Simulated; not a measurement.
Task: These are the eigenvalues of the occupied orbitals of an atom or ion with whole-number occupations (hartree). All-electron calculation, Dirac Kohn-Sham, relativistic LDA (MacDonald-Vosko exchange, VWN5 correlation), spin-unpolarised, spherical densities, finite nucleus; Fermi nuclear charge, rms radius of each element as measured or else 0.836 A^(1/3) + 0.57 fm. Program: a radial shooting solver on a logarithmic mesh with Libxc functionals.

1s1/2: -4453.192
2s1/2: -1018.559
2p1/2: -993.7375
2p3/2: -853.2373
3s1/2: -400.8733
3p1/2: -391.4859
3p3/2: -353.9946

Which element is it, and in what charge state? The configuration may be excited. Open shells, if any, fill j = l - 1/2 first.

Result: Z = 92, uranium, charge +74: U74+ in [Ar]. The list shows which subshells hold electrons but not how many an open one holds; the 1s level, -4453.2 hartree, gives Z - s = 94.4 by -(Z - s)^2/2, which with screening and relativity narrows Z to a few neighbours, and the depths of the outer levels then fix element, charge and occupations together.

The run behind this took 0.07 s of wall time on one thread (processor not recorded).
